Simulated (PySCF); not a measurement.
PySCF input file for C₃H₅BO, SMILES OB1C=CC1, r2SCAN/def2-TZVP. Geometry: B3LYP-D3(BJ)/def2-SVP. The structure was generated by enumeration, and PubChem lists no compound with its InChIKey, so it may never have been made. Other conformers were not sampled.

```python
import numpy as np
from pyscf import gto, scf, dft, lo
from pyscf.data import radii
from pyscf.prop.polarizability import rks as pol

mol = gto.M(
    atom='''
    O    -0.15350391   -1.89908583    0.00000000
    B    -0.06906770   -0.55272751    0.00000000
    C    -1.11456590    0.59793720   -0.00000000
    C    -0.08214880    1.47736521    0.00000000
    C     1.12816539    0.53954854   -0.00000000
    H     0.71033504   -2.33149419   -0.00000001
    H    -2.18827689    0.79749900    0.00000000
    H    -0.08463066    2.57715859    0.00000000
    H     1.77361906    0.61202757   -0.89375327
    H     1.77361907    0.61202758    0.89375326
    ''',
    basis='def2-TZVP',
    charge=0,
    spin=0,
    symmetry=True,
    max_memory=1600,
    verbose=4,
)
mf = dft.RKS(mol, xc='r2scan').density_fit(auxbasis='def2-universal-jkfit')
mf.grids.level = 4
mf.conv_tol = 1e-10
mf.max_cycle = 100
mf.kernel()
mf.analyze()

# [left out here: the lines that compute and print the populations, bond orders and multipoles]
```

Output:

```
PySCF version 2.14.0

[INPUT] verbose = 4
[INPUT] num. atoms = 10
[INPUT] num. electrons = 36
[INPUT] charge = 0
[INPUT] spin (= nelec alpha-beta = 2S) = 0
[INPUT] symmetry True subgroup None
[INPUT] Mole.unit = angstrom
[INPUT] Symbol           X                Y                Z      unit          X                Y                Z       unit  Magmom
[INPUT]  1 O     -0.153503910000  -1.899085830000   0.000000000000 AA   -0.290080348950  -3.588752105742   0.000000000000 Bohr   0.0
[INPUT]  2 B     -0.069067700000  -0.552727510000   0.000000000000 AA   -0.130519037054  -1.044503615413   0.000000000000 Bohr   0.0
[INPUT]  3 C     -1.114565900000   0.597937200000   0.000000000000 AA   -2.106224298779   1.129937547689   0.000000000000 Bohr   0.0
[INPUT]  4 C     -0.082148800000   1.477365210000   0.000000000000 AA   -0.155238733462   2.791815632861   0.000000000000 Bohr   0.0
[INPUT]  5 C      1.128165390000   0.539548540000   0.000000000000 AA    2.131923610313   1.019598971509   0.000000000000 Bohr   0.0
[INPUT]  6 H      0.710335040000  -2.331494190000  -0.000000010000 AA    1.342338682282  -4.405885480115  -0.000000018897 Bohr   0.0
[INPUT]  7 H     -2.188276890000   0.797499000000   0.000000000000 AA   -4.135244006815   1.507054694615   0.000000000000 Bohr   0.0
[INPUT]  8 H     -0.084630660000   2.577158590000   0.000000000000 AA   -0.159928769141   4.870123914670   0.000000000000 Bohr   0.0
[INPUT]  9 H      1.773619060000   0.612027570000  -0.893753270000 AA    3.351654272709   1.156564487983  -1.688948903234 Bohr   0.0
[INPUT] 10 H      1.773619070000   0.612027580000   0.893753260000 AA    3.351654291606   1.156564506880   1.688948884337 Bohr   0.0

nuclear repulsion = 145.536487113158
point group symmetry = Cs
symmetry origin: [-1.04984796e-09  3.14954356e-09 -1.04984785e-09]
symmetry axis x: [ 1.00000000e+00  1.81528620e-09 -6.27617836e-10]
symmetry axis y: [ 1.81528620e-09 -1.00000000e+00 -4.41180534e-10]
symmetry axis z: [ 6.27617836e-10 -4.41180604e-10  1.00000000e+00]
num. orbitals of irrep A' = 126
num. orbitals of irrep A" = 59
number of shells = 75
number of NR pGTOs = 270
number of NR cGTOs = 185
basis = def2-TZVP
ecp = {}


[settings echo left out]
init E= -217.785511308872
HOMO (A") = -0.328087972436926  LUMO (A") = -0.127037152121172  gap/eV = 5.47087
cycle= 1 E= -217.234418132788  delta_E= 0.551  |g|= 0.786  |ddm|= 2.48
HOMO (A') = -0.139285666181209  LUMO (A") = 0.0150864854907243  gap/eV = 4.20068
cycle= 2 E= -216.974131449856  delta_E= 0.26  |g|= 1.37  |ddm|= 1.61
HOMO (A") = -0.226521001042915  LUMO (A") = -0.0370802592011196  gap/eV = 5.15495
cycle= 3 E= -217.346468262622  delta_E= -0.372  |g|= 0.236  |ddm|=  1.2
HOMO (A") = -0.249541453645295  LUMO (A") = -0.0569920047419553  gap/eV = 5.23954
cycle= 4 E= -217.359945546991  delta_E= -0.0135  |g|= 0.0629  |ddm|= 0.194
HOMO (A") = -0.247431915081292  LUMO (A") = -0.0534925714626088  gap/eV = 5.27736
cycle= 5 E= -217.360597570765  delta_E= -0.000652  |g|= 0.0393  |ddm|= 0.0584
HOMO (A") = -0.245719072805044  LUMO (A") = -0.0528984467509617  gap/eV = 5.24692
cycle= 6 E= -217.360962083157  delta_E= -0.000365  |g|= 0.00735  |ddm|= 0.0286
HOMO (A") = -0.245845812734121  LUMO (A") = -0.0529613851621984  gap/eV = 5.24865
cycle= 7 E= -217.360978007133  delta_E= -1.59e-05  |g|= 0.00112  |ddm|= 0.00733
HOMO (A") = -0.245892280302314  LUMO (A") = -0.0529799830137498  gap/eV = 5.24941
cycle= 8 E= -217.360978261707  delta_E= -2.55e-07  |g|= 0.000278  |ddm|= 0.00109
HOMO (A") = -0.245900447967271  LUMO (A") = -0.0529990542000995  gap/eV = 5.24911
cycle= 9 E= -217.360978279416  delta_E= -1.77e-08  |g|= 0.000106  |ddm|= 0.000331
HOMO (A") = -0.245906813889801  LUMO (A") = -0.0530002360118523  gap/eV = 5.24926
cycle= 10 E= -217.360978282451  delta_E= -3.04e-09  |g|= 2.01e-05  |ddm|= 0.00011
HOMO (A") = -0.245905091962277  LUMO (A") = -0.0529985447732982  gap/eV = 5.24925
cycle= 11 E= -217.360978282521  delta_E= -6.92e-11  |g|= 1e-05  |ddm|= 2.06e-05
HOMO (A") = -0.245905417340046  LUMO (A") = -0.0529989968307629  gap/eV = 5.24925
cycle= 12 E= -217.360978282546  delta_E= -2.57e-11  |g|= 1.33e-06  |ddm|= 8.5e-06
HOMO (A") = -0.245905310184387  LUMO (A") = -0.0529988605924708  gap/eV = 5.24925
Extra cycle  E= -217.360978282546  delta_E= 2.27e-13  |g|= 1.81e-06  |ddm|= 3.1e-06
converged SCF energy = -217.360978282546
**** SCF Summaries ****
Total Energy =                        -217.360978282546057
Nuclear Repulsion Energy =             145.536487113157591
One-electron Energy =                 -582.061644045217122
Two-electron Energy =                  219.164178649513502
Two-electron Coulomb Energy =          249.862008978435085
DFT Exchange-Correlation Energy =      -30.697830328921572
HOMO-LUMO gap [eV] =                     5.249251865593300
Wave-function symmetry = A'
occupancy for each irrep:     A'   A"
                              15    3
**** MO energy ****
MO #1 (A' #1), energy= -18.9757894720961 occ= 2
[...]
pop of  0 O 3pz           0.00118
pop of  0 O 4px           0.00064
pop of  0 O 4py           0.00024
pop of  0 O 4pz           0.00032
pop of  0 O 3dxy          0.00174
pop of  0 O 3dyz          0.00070
pop of  0 O 3dz^2         0.00300
pop of  0 O 3dxz          0.00137
pop of  0 O 3dx2-y2       0.00390
pop of  0 O 4dxy          0.00007
pop of  0 O 4dyz          0.00004
pop of  0 O 4dz^2         0.00033
pop of  0 O 4dxz          0.00009
pop of  0 O 4dx2-y2       0.00026
pop of  0 O 4f-3          0.00063
pop of  0 O 4f-2          0.00002
pop of  0 O 4f-1          0.00021
pop of  0 O 4f+0          0.00013
pop of  0 O 4f+1          0.00022
pop of  0 O 4f+2          0.00001
pop of  0 O 4f+3          0.00003
pop of  1 B 1s            1.99971
pop of  1 B 2s            0.75628
pop of  1 B 3s            0.00560
pop of  1 B 4s            0.00032
pop of  1 B 5s            0.00089
pop of  1 B 2px           0.81609
pop of  1 B 2py           0.64172
pop of  1 B 2pz           0.41524
pop of  1 B 3px           0.00770
pop of  1 B 3py           0.01042
pop of  1 B 3pz           0.00226
pop of  1 B 4px           0.00029
pop of  1 B 4py           0.00192
pop of  1 B 4pz           0.00014
pop of  1 B 3dxy          0.00268
pop of  1 B 3dyz          0.00357
pop of  1 B 3dz^2         0.00122
pop of  1 B 3dxz          0.00082
pop of  1 B 3dx2-y2       0.00101
pop of  1 B 4dxy          0.00067
pop of  1 B 4dyz          0.00026
pop of  1 B 4dz^2         0.00029
pop of  1 B 4dxz          0.00011
pop of  1 B 4dx2-y2       0.00076
pop of  1 B 4f-3          0.00057
pop of  1 B 4f-2          0.00010
pop of  1 B 4f-1          0.00144
pop of  1 B 4f+0          0.00046
pop of  1 B 4f+1          0.00021
pop of  1 B 4f+2          0.00040
pop of  1 B 4f+3          0.00035
pop of  2 C 1s            1.99991
pop of  2 C 2s            1.03881
pop of  2 C 3s            0.00287
pop of  2 C 4s            0.00078
pop of  2 C 5s            0.00008
pop of  2 C 2px           1.09063
pop of  2 C 2py           1.14628
pop of  2 C 2pz           0.95942
pop of  2 C 3px           0.00284
pop of  2 C 3py           0.00355
pop of  2 C 3pz           0.00252
pop of  2 C 4px           0.00067
pop of  2 C 4py           0.00080
pop of  2 C 4pz           0.00014
pop of  2 C 3dxy          0.00149
pop of  2 C 3dyz          0.00020
pop of  2 C 3dz^2         0.00213
pop of  2 C 3dxz          0.00124
pop of  2 C 3dx2-y2       0.00059
pop of  2 C 4dxy          0.00023
pop of  2 C 4dyz          0.00003
pop of  2 C 4dz^2         0.00028
pop of  2 C 4dxz          0.00003
pop of  2 C 4dx2-y2       0.00045
pop of  2 C 4f-3          0.00022
pop of  2 C 4f-2          0.00004
pop of  2 C 4f-1          0.00018
pop of  2 C 4f+0          0.00032
pop of  2 C 4f+1          0.00089
pop of  2 C 4f+2          0.00008
pop of  2 C 4f+3          0.00080
pop of  3 C 1s            1.99991
pop of  3 C 2s            1.03029
pop of  3 C 3s            0.00327
pop of  3 C 4s            0.00027
pop of  3 C 5s            0.00004
pop of  3 C 2px           1.03433
pop of  3 C 2py           1.05471
pop of  3 C 2pz           0.88259
pop of  3 C 3px           0.00424
pop of  3 C 3py           0.00318
pop of  3 C 3pz           0.00266
pop of  3 C 4px           0.00036
pop of  3 C 4py           0.00054
pop of  3 C 4pz           0.00016
pop of  3 C 3dxy          0.00186
pop of  3 C 3dyz          0.00080
pop of  3 C 3dz^2         0.00210
pop of  3 C 3dxz          0.00082
pop of  3 C 3dx2-y2       0.00089
pop of  3 C 4dxy          0.00013
pop of  3 C 4dyz          0.00002
pop of  3 C 4dz^2         0.00027
pop of  3 C 4dxz          0.00004
pop of  3 C 4dx2-y2       0.00067
pop of  3 C 4f-3          0.00085
pop of  3 C 4f-2          0.00001
pop of  3 C 4f-1          0.00088
pop of  3 C 4f+0          0.00026
pop of  3 C 4f+1          0.00025
pop of  3 C 4f+2          0.00008
pop of  3 C 4f+3          0.00004
pop of  4 C 1s            1.99991
pop of  4 C 2s            1.03738
pop of  4 C 3s            0.00202
pop of  4 C 4s            0.00116
pop of  4 C 5s            0.00004
pop of  4 C 2px           1.05972
pop of  4 C 2py           1.14721
pop of  4 C 2pz           1.10894
pop of  4 C 3px           0.00296
pop of  4 C 3py           0.00171
pop of  4 C 3pz           0.00134
pop of  4 C 4px           0.00030
pop of  4 C 4py           0.00031
pop of  4 C 4pz           0.00052
pop of  4 C 3dxy          0.00074
pop of  4 C 3dyz          0.00012
pop of  4 C 3dz^2         0.00155
pop of  4 C 3dxz          0.00094
pop of  4 C 3dx2-y2       0.00064
pop of  4 C 4dxy          0.00025
pop of  4 C 4dyz          0.00003
pop of  4 C 4dz^2         0.00029
pop of  4 C 4dxz          0.00040
pop of  4 C 4dx2-y2       0.00021
pop of  4 C 4f-3          0.00011
pop of  4 C 4f-2          0.00002
pop of  4 C 4f-1          0.00003
pop of  4 C 4f+0          0.00001
pop of  4 C 4f+1          0.00129
pop of  4 C 4f+2          0.00025
pop of  4 C 4f+3          0.00033
pop of  5 H 1s            0.62561
pop of  5 H 2s            0.00771
pop of  5 H 3s            0.00590
pop of  5 H 2px           0.00093
pop of  5 H 2py           0.00087
pop of  5 H 2pz           0.00152
pop of  6 H 1s            0.87048
pop of  6 H 2s            0.00492
pop of  6 H 3s            0.00249
pop of  6 H 2px           0.00078
pop of  6 H 2py           0.00012
pop of  6 H 2pz           0.00016
pop of  7 H 1s            0.87970
pop of  7 H 2s            0.00502
pop of  7 H 3s            0.00255
pop of  7 H 2px           0.00014
pop of  7 H 2py           0.00083
pop of  7 H 2pz           0.00015
pop of  8 H 1s            0.88320
pop of  8 H 2s            0.00380
pop of  8 H 3s            0.00205
pop of  8 H 2px           0.00030
pop of  8 H 2py           0.00024
pop of  8 H 2pz           0.00043
pop of  9 H 1s            0.88320
pop of  9 H 2s            0.00380
pop of  9 H 3s            0.00205
pop of  9 H 2px           0.00030
pop of  9 H 2py           0.00024
pop of  9 H 2pz           0.00043
 [note: PySCF takes these on meta-Lowdin orbitals]
 ** Mulliken atomic charges  **
charge of    0O =     -0.48083
charge of    1B =      0.32649
charge of    2C =     -0.25848
charge of    3C =     -0.02653
charge of    4C =     -0.37073
charge of    5H =      0.35746
charge of    6H =      0.12106
charge of    7H =      0.11160
charge of    8H =      0.10998
charge of    9H =      0.10998
Dipole moment(X, Y, Z, Debye):  1.40080,  0.09100, -0.00000
Mulliken charges [-0.4022  0.3559 -0.3037 -0.0277 -0.3465  0.3269  0.102   0.1015  0.0969
  0.0969] spin [0. 0. 0. 0. 0. 0. 0. 0. 0. 0.]
lowdin charges [ 0.2134 -0.6737 -0.0513 -0.0504 -0.1842  0.215   0.1319  0.1233  0.138
  0.138 ] spin [0. 0. 0. 0. 0. 0. 0. 0. 0. 0.]
meta_lowdin charges [-0.4808  0.3265 -0.2585 -0.0265 -0.3707  0.3575  0.1211  0.1116  0.11
  0.11  ] spin [0. 0. 0. 0. 0. 0. 0. 0. 0. 0.]
IAO charges [-0.5118  0.407  -0.3198 -0.0561 -0.4627  0.3765  0.1498  0.1403  0.1384
  0.1384] spin [0. 0. 0. 0. 0. 0. 0. 0. 0. 0.]
bond order O1-B2: Mayer 1.368, Wiberg (Lowdin) 2.048
bond order B2-C3: Mayer 1.090, Wiberg (Lowdin) 1.217
bond order B2-C4: Mayer 0.095, Wiberg (Lowdin) 0.639
bond order C3-C4: Mayer 1.791, Wiberg (Lowdin) 1.869
bond order B2-C5: Mayer 0.918, Wiberg (Lowdin) 1.120
bond order C3-C5: Mayer 0.027, Wiberg (Lowdin) 0.321
bond order C4-C5: Mayer 0.954, Wiberg (Lowdin) 1.160
bond order O1-H6: Mayer 0.871, Wiberg (Lowdin) 0.937
bond order B2-H6: Mayer 0.026, Wiberg (Lowdin) 0.152
bond order C3-H7: Mayer 0.957, Wiberg (Lowdin) 0.856
bond order C4-H8: Mayer 0.943, Wiberg (Lowdin) 0.865
bond order C5-H9: Mayer 0.942, Wiberg (Lowdin) 0.845
bond order C5-H10: Mayer 0.942, Wiberg (Lowdin) 0.845
dipole / D [ 1.4008  0.091  -0.    ] traceless quadrupole (Buckingham) / D A [[ 0.2871 -6.0207 -0.    ]
 [-6.0207  2.2098  0.    ]
 [-0.      0.     -2.4968]]
ESP charges [-0.6229  0.6362 -0.5003  0.1447 -0.6451  0.3997  0.188   0.0848  0.1575
  0.1575]
Isotropic polarizability 50.5530599998
Polarizability anisotropy 22.2109363836
```

Self-consistency was reached.
